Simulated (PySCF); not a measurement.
Here is a job for PySCF.
```python
from pyscf import gto, scf

mol = gto.M(
    atom='''
O     1.73162981    0.75333698   -0.68557416
S     0.70268301    0.42743542    0.32709048
O     0.75445215    0.60807728    1.65769342
C    -1.04910331    0.97345060   -0.22278562
C    -1.55785409   -0.29144528   -1.01101037
C    -1.17087734   -1.34992934   -0.12533306
C     0.28012470   -1.27460594   -0.04974995
H    -1.44820040    1.26556079    0.69579712
H    -0.98529609    1.83552660   -0.92154119
H    -2.60402446   -0.30674959   -1.09978517
H    -1.18281544   -0.44977771   -2.10311198
H    -1.45103758   -2.39856882   -0.49714021
H    -1.71525383   -1.36857330    0.79942018
H     0.78085891   -1.99175094    0.83425296
H     1.02366599   -1.74443691   -0.96673369
''',
    basis='sto-3g',
    charge=1,
    spin=1,
    verbose=4,
)

mf = scf.UHF(mol)
mf.kernel()
g = mf.nuc_grad_method()
grad = g.kernel()
```

Q: Predict the Mulliken (on the basis functions themselves) charges in atom order from HF/STO-3G, gradient in PySCF.

A: O1 -0.15, S2 1.23, O3 -0.52, C4 -0.15, C5 -0.11, C6 -0.13, C7 -0.16, H8 0.15, H9 0.13, H10 0.13, H11 0.10, H12 0.12, H13 0.12, H14 0.12, H15 0.12

Q: Estimate the nuclear repulsion energy that HF/STO-3G, gradient returns for this input.

A: 432.4326 Eh

The charges belong to the state on which the SCF converged, which isn't shown to be the lowest. The nuclear repulsion energy depends only on the nuclei and their positions. The geometry is a distorted one of the sulfolane cation, not a relaxed minimum.
